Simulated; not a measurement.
Reactions of B$_{2}$H$_{4}$OSi (`B[SiH]1BO1`).

Isolated molecules relaxed with PBE0-D4/def2-TZVP; ΔE leaves out vibrations. CCSD(T)/CBS is the MP2 limit (def2-TZVPP, def2-QZVPP) plus CCSD(T) − MP2 in def2-TZVPP, frozen cores. This one scheme is used for every species, atoms too. Functionals use def2-TZVPP. B3LYP here is the variant with VWN-RPA as its local correlation; programs differ in this. Open shells (•) are unrestricted, without spin–orbit coupling. Spin–orbit coupling would lower the free atoms: a little for B, O, Si. For Ge, Se outer-core shells are correlated without core-valence functions, so the limit isn't a true one: a few kJ/mol of doubt a bond, and 10 to 20 or more in all where bonds break to atoms. Scalar relativity is left out up to krypton. Each species was taken in one conformer, which may not be the lowest.

```csv
reaction,CCSD(T)/CBS(def2) (kcal/mol)
`B[SiH]1BO1` + `OCO` → `BOCO` + `B1O[SiH2]1`,-34.1
`B[SiH]1BO1` + `B[SiH2]O` → `BO[SiH2]B` + `B1O[SiH2]1`,-34.7
`B[SiH]1BO1` + SiH₄ → `[SiH3][SiH]1BO1` + BH₃,?
`B[SiH]1BO1` + H₂S → `S[SiH]1BO1` + BH₃,-15.5
`B[SiH]1BO1` + `B1N[SiH2]1` → `BN1B[SiH2]1` + `B1O[SiH2]1`,?
`B[SiH]1BO1` + `BO` → `BOB` + `B1O[SiH2]1`,-26.9
`B[SiH]1BO1` → 2 B• + 4 H• + O• + Si•,?
`B[SiH]1BO1` + `O[CH2][GeH3]` → `BO[CH2][GeH3]` + `B1O[SiH2]1`,-37.0
`B[SiH]1BO1` + H₂Se → `[SeH][SiH]1BO1` + BH₃,-16.8
`B[SiH]1BO1` + H₂ → `B1O[SiH2]1` + BH₃,-4.1
```

Fill in the missing values. (Estimate.)

The program gave: `B[SiH]1BO1` + SiH₄ → `[SiH3][SiH]1BO1` + BH₃: -0.5 kcal/mol; `B[SiH]1BO1` + `B1N[SiH2]1` → `BN1B[SiH2]1` + `B1O[SiH2]1`: -22.1 kcal/mol; `B[SiH]1BO1` → 2 B• + 4 H• + O• + Si•: +669.1 kcal/mol.

Largest T1 diagnostic: 0.021, for `B[SiH]1BO1`.

Wall-clock times of runs on species here (2 to 11 atoms): PBE0-D4/def2-TZVPP single point (20 runs), 0.05 to 5.5 s each; PBE0-D4/def2-TZVP relaxation (20 runs), 0.15 to 39 s each; CCSD(T)/def2-TZVPP single point (20 runs), 0.1 s to 2.9 min each; PBE0-D4/def2-TZVP vibrational analysis (18 runs), 0.15 s to 2.2 min each. They ran on 2 to 4 threads of various AMD EPYC, Arm Neoverse and Intel Xeon processors (where recorded). Some hosts were shared, so the times are rough. The program was a development build.
